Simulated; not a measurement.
Input file for CH$_{6}$ClGaSi, SMILES `[CH3][Ga]([SiH3])[Cl]`:

```yaml
crystal:
  periodic: [false, false, false]
  atoms:
    - {symbol: C, position_ang: [-0.936723, 1.572857, -0.768968]}
    - {symbol: Ga, position_ang: [-0.435141, -0.284737, -0.397066]}
    - {symbol: Si, position_ang: [1.255844, -1.210218, 1.048325]}
    - {symbol: Cl, position_ang: [-1.602155, -1.764733, -1.471944]}
    - {symbol: H, position_ang: [-0.084693, 2.113824, -1.188543]}
    - {symbol: H, position_ang: [-1.222112, 2.078123, 0.157094]}
    - {symbol: H, position_ang: [-1.768376, 1.614445, -1.471884]}
    - {symbol: H, position_ang: [1.266356, -2.694447, 1.000345]}
    - {symbol: H, position_ang: [1.012962, -0.772991, 2.451567]}
    - {symbol: H, position_ang: [2.597037, -0.703323, 0.643974]}
basis:
  gaussian: {orbitals: def2-TZVPP}
correlation: {method: ccsd_t}
output: {orbitals: {seedname: orbitals}}
```

```sh
$ dft run in.yaml --threads 4 --pin off --events-out ev --progress --plain --max-ram 10444MiB
```

Log, shortened:

```
Functional definition: HF
1447 factors; integrals over basis functions are off by at most 1.0e-3 eV
mean field evaluation 1: about -73825.5309 eV, gradient 3.0e1 eV
mean field evaluation 2: about -73825.6463 eV, gradient 3.0e1 eV
mean field evaluation 4: about -73828.4421 eV, gradient 3.8e0 eV
mean field evaluation 8: about -73828.4956 eV, gradient 2.6e-1 eV
mean field evaluation 16: about -73828.4961 eV, gradient 1.5e-6 eV
mean field -73828.49614322 eV, -2713.1471905114 hartree, gradient 1.5e-6 eV, S^2 0.000000; 0 other end points of the search recorded, 0 dependent functions left out
20 core orbitals not correlated: weight in the atoms' cores, before any rotation towards them, 1.000 or more for the frozen orbitals, at most 0.000 for the correlated occupied ones
reference -73828.49614322 eV, -2713.1471905114 hartree; 17, 17 occupied and 210, 210 virtual orbitals, 1447 factors
second order -19.60395814 eV of doubles, -0.00000000 eV of singles
cycle   1  -20.24602789 eV  change   -6.4e-1 eV  update   1.1e-1
cycle   2  -20.86153537 eV  change   -6.2e-1 eV  update   3.2e-2
cycle   3  -20.96002170 eV  change   -9.8e-2 eV  update   1.6e-2
cycle   4  -20.95213757 eV  change    7.9e-3 eV  update   3.8e-3
cycle   5  -20.95044228 eV  change    1.7e-3 eV  update   1.4e-3
cycle   6  -20.95023140 eV  change    2.1e-4 eV  update   4.2e-4
cycle   7  -20.95014274 eV  change    8.9e-5 eV  update   1.4e-4
cycle   8  -20.95016944 eV  change   -2.7e-5 eV  update   5.2e-5
cycle   9  -20.95018361 eV  change   -1.4e-5 eV  update   2.0e-5
perturbative correction -0.83943365 eV, -0.0308486175 hartree
Total energy: -73850.28576048 eV, -2713.9479441760 hartree
```

Hardware: 4 threads of an INTEL XEON PLATINUM 8581C on a shared host. Wall time 75 s, peak host memory 4.7 GiB.

Correlation energy per correlated electron: -0.641 eV. T1 diagnostic: 0.0119.

Hardware for the timed run behind this: 4 threads of Intel Xeon Platinum 8581C. The machine was shared, and the program was a development build.
